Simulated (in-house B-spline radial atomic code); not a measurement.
Whole-atom quantities along the 52-electron series, configuration 1s2 2s2 2p6 3s2 3p6 3d10 4s2 4p6 4d10 4f5/2(6). Breit and QED terms are first order and not part of the total energy; the density at the nucleus is averaged over the nuclear charge. Computed with a radial B-spline atomic code at the basis-set limit: Dirac-Hartree-Fock, jj configuration that fills j = l - 1/2 first, finite nuclei.

For ions that NIST doesn't list, the configuration is carried over from the isoelectronic series.

```csv
ion,Z,E/Z² (Eh),Σ<r²> (bohr²),n(0)/Z³ (bohr⁻³),Lamb diamagnetic shielding (ppm),repulsion over attraction,Breit energy (eV),vacuum polarisation (eV)
Db53+,105,-3.4274,2.2144,13.691,16358.6,0.081407,1598.26,-496.51
Sg54+,106,-3.4458,2.1527,14.498,16668.8,0.080277,1656.78,-529.89
Bh55+,107,?,?,?,?,?,?,?
Hs56+,108,-3.4834,2.0363,16.323,17315.4,0.078026,1779.71,-604.24
Mt57+,109,-3.5025,1.9813,17.208,17650.7,0.076914,1844.12,-644.84
Ds58+,110,?,?,?,?,?,?,?
Rg59+,111,-3.5418,1.8774,19.359,18354.1,0.074688,1979.78,-736.27
Cn60+,112,-3.562,1.8282,20.544,18722.1,0.073579,2051.12,-787.12
Fl62+,114,-3.6035,1.7349,23.204,19494.7,0.071365,2201.43,-900.82
Mc63+,115,-3.6249,1.6907,24.75,19901.8,0.070255,2280.73,-964.76
Lv64+,116,?,?,?,?,?,?,?
Ts65+,117,-3.6691,1.6067,28.102,20758.4,0.068043,2448.02,-1107.31
Og66+,118,-3.6919,1.5668,30.009,21211.3,0.066934,2536.46,-1187.43
```

(1) Fill in the row of Bh55+.

(2) Fill in the row of Ds58+.

(3) Fill in the row of Lv64+.

(4) With what power of Z does the column «Breit energy (eV)» change over this range?

Answers

(1) E/Z² (Eh): -3.4644; Σ<r²> (bohr²): 2.0934; n(0)/Z³ (bohr⁻³): 15.364; Lamb diamagnetic shielding (ppm): 16987.5; repulsion over attraction: 0.07915; Breit energy (eV): 1717.22; vacuum polarisation (eV): -565.67.

(2) E/Z² (Eh): -3.522; Σ<r²> (bohr²): 1.9284; n(0)/Z³ (bohr⁻³): 18.202; Lamb diamagnetic shielding (ppm): 17996.5; repulsion over attraction: 0.075802; Breit energy (eV): 1910.76; vacuum polarisation (eV): -688.66.

(3) E/Z² (Eh): -3.6467; Σ<r²> (bohr²): 1.648; n(0)/Z³ (bohr⁻³): 26.335; Lamb diamagnetic shielding (ppm): 20322; repulsion over attraction: 0.069151; Breit energy (eV): 2362.81; vacuum polarisation (eV): -1033.13.

(4) A fit of the logarithm of its size against log Z from Z = 105 to 118 has slope 3.95.

Cost: 13 timed runs behind this took 0.41 to 3.2 s of wall time each (median 0.66 s), on one thread (processor not recorded).
